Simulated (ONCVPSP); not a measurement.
# Building the ONCV potential for Es (Z = 99) (revPBE, scalar-relativistic).

ONCVPSP 4.0.1 input, shortened (lines: element, Z, core and valence counts, functional; n l f; lmax; l rc ep ncon nbas qcut; lloc lpopt rc5 dvloc0; l nproj debl; icmod fcfact rcfact), revPBE, scalar-relativistic:

```
  Es 99.00   13    4  -102130      upf
    1    0    2.00
    2    0    2.00
    2    1    6.00
    3    0    2.00
    3    1    6.00
    3    2   10.00
    4    0    2.00
    4    1    6.00
    4    2   10.00
    4    3   14.00
    5    0    2.00
    5    1    6.00
    5    2   10.00
    5    3   11.00
    6    0    2.00
    6    1    6.00
    7    0    1.50
    3
    0    2.05    0.00    4    7    6.50
    1    1.55    0.00    4    8    4.20
    2    1.55    0.46    4    7    5.30
    3    1.60    0.00    4    8   12.30
    4    5    1.15    6.00
    0    2    1.60
    1    2    3.20
    2    2    1.40
    3    2    3.90
    3    5.50    1.20
```

In the d channel the program set the typed energies aside and used 0.050, 1.450 Ha.

All-electron outer shells of the reference configuration (revPBE, scalar-relativistic, ld1.x):

```
shell  level (eV)  outermost node (bohr)  outermost maximum (bohr)
   6s      -61.35                   0.67                      1.17
   6p      -27.72                   0.77                      1.43
   5f       -7.70                   0.38                      0.84
   7s       -6.53                   1.53                      3.17
```

What the tests gave:

```
Cutoffs needed             : 73 Ha and 87 Ha (the cutoffs (Ha) at which the residual kinetic energy of the hardest occupied pseudo-wave falls to 1 and 0.1 mHa per electron)
Ghost test                 : ghosts flagged at negative energy: s at -39.4 eV, d at -97.9 eV; GHOST(+) flagged for p at 155.7 eV; a true bound ghost makes a file unfit for plane-wave use
Largest excitation error   : -11 meV (all-electron minus pseudo) for 5f11 6s2 6p6 7s0, out of 4 test configurations
rms error of d²Exc/dni dnj : 3.87 mHa without and 1.70 mHa with the model core
```

Generation and tests took about 6.8 s on one core of a shared server CPU.
